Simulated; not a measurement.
Reactions of CH$_{6}$BGaSe (`[BH2][GaH][Se]C`).

Calculated with an electronic-structure code (gas phase, PBE0-D4/def2-TZVP geometries, no zero-point term in ΔE). CBS: MP2 limit from def2 TZ/QZ plus the TZ coupled-cluster correction, frozen cores. This one scheme is used for every species. For Ga, Ge, Se outer-core shells are correlated without core-valence functions, which leaves a few kJ/mol of doubt a bond. Scalar relativity is left out up to krypton. Each species was taken in one conformer, which may not be the lowest.

Order these by ΔE at CCSD(T)/CBS, lowest first. (An estimate is asked.)
A. `[BH2][GaH][Se]C` + `CCF` → `[BH2][GaH][CH2]CF` + `C[SeH]`
B. `[BH2][GaH][Se]C` + `[CH3][GeH2][CH2]N` → `[BH2][GaH][GeH2][CH3]` + `C[Se]CN`
C. `[BH2][GaH][Se]C` + `C[NH][GeH3]` → `B[N](C)[GeH3]` + `C[Se][GaH2]`
D. `[BH2][GaH][Se]C` + `O[SiH2][GeH3]` → `BO[SiH2][GeH3]` + `C[Se][GaH2]`
E. `[BH2][GaH][Se]C` + `[Cl][GaH2]` → `C[Se][GaH][Cl]` + `[BH2][GaH2]`
F. `[BH2][GaH][Se]C` + H₂O → `[BH2][GaH][OH]` + `C[SeH]`

C (-40.0 kcal/mol), D (-35.7 kcal/mol), E (+1.6 kcal/mol), F (+13.4 kcal/mol), B (+19.9 kcal/mol), A (+30.0 kcal/mol).

Largest T1 diagnostic: 0.015, for `[BH2][GaH][OH]`.

Wall times of runs on species here: PBE0-D4/def2-TZVP vibrational analysis (13 runs), 0.8 s to 3.3 min each. They ran on 2 to 4 threads of various AMD EPYC, Arm Neoverse and Intel Xeon processors (where recorded), plus one NVIDIA H100 GPU for 3 of the runs. Some shared hosts and GPUs; development build.
